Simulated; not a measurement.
Gas-phase electronic energies from the program, PBE0-D4/def2-TZVP geometries. CBS: MP2 limit from def2 TZ/QZ plus the TZ coupled-cluster correction, frozen cores. DFT in def2-TZVPP. B3LYP here is the variant with VWN-RPA as its local correlation; programs differ in this. One conformer a species, not always the lowest.

`[AlH2][SiH]([SiH3])[SiH3]` + `NC(O)=S` → `NC(=S)[O][AlH2]` + `[SiH3][SiH2][SiH3]`  (cleavage of the Al–Si bond)

CCSD(T)/CBS gives -87.1 kJ/mol.

(1) Another level gave -69.9 kJ/mol. Which?
A. PBE0/def2-TZVPP
B. B3LYP/def2-TZVPP
C. ωB97M-V/def2-TZVPP
D. r2SCAN-D4/def2-TZVPP

Largest T1 diagnostic among the species: 0.017.

## Answers

(1) A. PBE0 -69.9, B3LYP -94.0, r2SCAN-D4 -81.5, ωB97M-V -89.5 kJ/mol.

In def2-TZVPP, CCSD(T) changes the Hartree–Fock value by +19.7 kJ/mol (the triples alone add +3.1 kJ/mol) and MP2 changes it by +15.4 kJ/mol.

CCSD(T)/CBS has its own doubt, a few kJ/mol and more with outer-core shells, so smaller differences from it don't rank the levels.

Wall-clock times of runs on species here (7 to 13 atoms): PBE0-D4/def2-TZVPP single point (4 runs), 1.4 to 3.7 s each; PBE0-D4/def2-TZVP vibrational analysis (2 runs), 52 to 78 s each. They ran on 2 to 4 threads of various Arm Neoverse and Intel Xeon processors. The hosts were shared with other jobs. The program was a development build.
